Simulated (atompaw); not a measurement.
## LDA (PW92) PAW (atompaw) dataset for N (Z = 7), scalar-relativistic all-electron reference.

- Element: N (Z = 7)
- Generator: atompaw 4.2.0.5
- Type: PAW
- Functional: LDA (PW92)
- Relativity: scalar-relativistic
- Frozen core: [He]
- Valence charge: 5
- Reference configuration: 2s1.75 2p3.25
- Partial waves: 2s (bound): rc 1.95 bohr; 2s channel at -0.75 Ry: rc 1.95 bohr; 2p (bound): rc 1.95 bohr; 2p channel at 1.4 Ry: rc 1.95 bohr
- Local potential: ultrasoft scheme with l = 2 at 0 Ry, radius 1.65 bohr
- Core correction: smooth core density matched at 1.70 bohr
- Augmentation charge: sinc compensation charge, radius 1.70 bohr; PAW radius 1.95 bohr; waves and projectors: custom rrkj vanderbiltortho

All-electron outer shells of the reference configuration (LDA (PW92), scalar-relativistic, ld1.x):

```json
{"shell": "1s", "level (eV)": "-381.69", "outermost node (bohr)": "–", "outermost maximum (bohr)": "0.15"}
{"shell": "2s", "level (eV)": "-18.54", "outermost node (bohr)": "0.32", "outermost maximum (bohr)": "1.02"}
{"shell": "2p", "level (eV)": "-7.34", "outermost node (bohr)": "–", "outermost maximum (bohr)": "0.97"}
```

Calculated quality:

```json
{"Cutoffs needed": "18 Ry and 25 Ry (the cutoffs (Ry, on a coarse ladder) from which the occupation-weighted sum of valence levels, in a spherical-Bessel basis at the reference potential, stays within 10 and 1 mRy of its value at 400 Ry)", "Ghost test": "no extra level below or beside the all-electron valence levels (s, p, d, f tested) (spherical-Bessel basis up to 400 Ry, 20 bohr box)", "Lowest eigenvalue of the overlap operator": "0.31 (p channel)", "Overlap eigenvalues printed by atompaw (projector basis)": "0.0162, 0.131, 11.2, 127", "Share of each valence orbital outside the PAW sphere": "2s 14 %, 2p 23 %"}
```

Generation and tests took about 1.4 s on one core of a shared server CPU.
